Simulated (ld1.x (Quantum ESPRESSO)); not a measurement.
Pseudopotential generation for astatine: PAW, LDA (PZ), scalar-relativistic.

```json
{"Element": "astatine", "Generator": "ld1.x (Quantum ESPRESSO) 7.5", "Type": "PAW", "Functional": "LDA (PZ)", "Relativity": "scalar-relativistic", "Frozen core": "[Xe] 4f14", "Valence charge": "17", "Reference configuration": "5d10 6s2 6p4 (charge +1)", "Partial waves": "6s (bound): rcut 1.35, rcutus 1.70 bohr; 6s channel at -0.2 Ry: rcut 1.35, rcutus 1.70 bohr; 6p (bound): rcut 1.80, rcutus 2.10 bohr; 6p channel at -0.7 Ry: rcut 1.80, rcutus 2.10 bohr; 5d (bound): rcut 1.30, rcutus 1.60 bohr; 5d channel at -2.55 Ry: rcut 1.30, rcutus 1.60 bohr", "Local potential": "all-electron potential smoothed inside 1.50 bohr (lloc = -2)", "Core correction": "a·sin(br)/r model core, default radius (core density twice the valence density)", "Augmentation charge": "BESSEL, radius 1.25 bohr"}
```

Task: Estimate the cutoffs (Ry, on a coarse ladder) from which the occupation-weighted sum of valence levels, in a spherical-Bessel basis at the reference potential, stays within 10 and 1 mRy of its value at 400 Ry.

Result: 55 Ry and 100 Ry.

Task: Does the potential have ghost states?

Result: No extra level below or beside the all-electron valence levels (s, p, d, f tested).

Task: Is the overlap operator S = 1 + Σ q|β⟩⟨β| positive definite (Bessel basis up to 400 Ry)?

Result: Yes: its lowest eigenvalue is 0.49 (p channel).

Task: Which valence shell sets the plane-wave cutoff?

Result: 5d: its level needs 55 Ry to come within 1 mRy, against 25 Ry for 6s.

Task: Tests: 5d10 6s2 6p5; 5d10 6s2 6p3; 5d10 6s2 6p2; 5d10 6s2 6p1; 5d10 6s2 6p4.5; 5d9 6s2 6p5; 5d9 6s2 6p6. Which has the largest error in its energy relative to the reference configuration, and how large is it?

Result: 5d9 6s2 6p5, with -57 meV (all-electron minus pseudo) on +35.81 eV.

Timing: the calculation behind this needed 2.9 s (wall time) on one thread (processor not recorded).
